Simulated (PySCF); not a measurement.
Calibrating a computed vertical ionisation energy

Computed at ωB97X-D3(BJ)/ma-def2-TZVP // PBE0-D3(BJ)/def2-SVP with PySCF (density fitting, grid level 2). ωB97X-D3(BJ) is ωB97X-V with D3(BJ) in place of VV10.

```tsv
molecule	computed / eV	measured / eV
`C[AsH2]` (CH5As)	9.72	9.50
trimethylaluminum, `[CH3][Al]([CH3])[CH3]` (C3H9Al)	9.89	?
dimethylaluminum chloride, `[CH3][Al]([CH3])[Cl]` (C2H6AlCl)	10.30	10.25
`[AsH3]` (AsH3)	10.53	10.58
`[GeH3][Br]` (BrGeH3)	10.82	10.72
chlorodimethylborane, `CB(C)Cl` (C2H6BCl)	10.85	10.78
`CB(C)C` (C3H9B)	10.90	10.69
bromine monochloride, `ClBr` (BrCl)	11.26	11.01
aluminum chloride, `[Cl][Al]([Cl])[Cl]` (AlCl3)	12.08	12.01
```

Question: Fit a straight line to the complete rows and predict the measured value of trimethylaluminum, `[CH3][Al]([CH3])[CH3]` (C3H9Al).

Answer: measured = -0.195 + 1.007·computed (8 points, rms 0.10 eV, correlation 0.989). At 9.89 this gives 9.76 eV; the measured value is 9.76 eV, so the fit is off by 0.00.

Measured values: NIST Chemistry WebBook, evaluated or the median of agreeing entries.

(trimethylaluminum) Run with `OMP_NUM_THREADS=1 python redox_run.py task.json out` on 1 thread of Intel Xeon 6975P-C, a shared host. Structures, frequencies and single points: 8.4 min of wall time.
